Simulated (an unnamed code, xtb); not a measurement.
One start, two levels: H4O3Si2 (intended: SMILES O[SiH]1O[SiH2]O1), bond Si4-H8 stretched by 0.9 A.

```xyz
9

O     -0.3166     1.9169    -1.1905
Si     0.3226     0.3703    -0.8089
O      0.7649     0.2801     0.8462
Si    -0.4920    -0.8698     1.0595
O     -0.9350    -0.7769    -0.5967
H      0.4607     2.5278    -1.1330
H      1.3815    -0.0890    -1.7204
H      0.3697    -3.0085     1.6112
H     -1.5558    -0.3507     1.9324
```
Charge 0, spin multiplicity 1.

With GFN2-xTB (xtb 6.7.1) the first stationary point (minimum) lies 62.2 kcal/mol below the start; the intended bonds are there; point group Cs.

What does B3LYP (VWN5)/def2-TZVP, restricted as run in the unnamed code give from the same start?

The same connectivity: the first stationary point (minimum) lies 65.0 kcal/mol below the start; the intended bonds are there; point group Cs.
Bond lengths (Å): O1–Si2 1.627, O1–H6 0.960, Si2–O3 1.673, Si2–O5 1.673, Si2–H7 1.471, O3–Si4 1.679, Si4–O5 1.679, Si4–H8 1.476, Si4–H9 1.475; angles (°): Si2–O1–H6 119.4, O1–Si2–O3 113.8, O1–Si2–O5 113.8, O1–Si2–H7 109.8, O3–Si2–O5 89.8, O3–Si2–H7 114.3, O5–Si2–H7 114.3, Si2–O3–Si4 90.4, O3–Si4–O5 89.3, O3–Si4–H8 113.5, O3–Si4–H9 114.0, O5–Si4–H8 113.5, O5–Si4–H9 114.0, H8–Si4–H9 111.0 (the first ones only).  Bonds are judged by distance (1.2 times the sum of covalent radii, 1.32 for bridging hydrogen, 1.5 where pieces are held stiffly; atoms across a flat four-ring of two O, N, S or halogen bridges, and doubly bridged s-block atoms, are not joined).
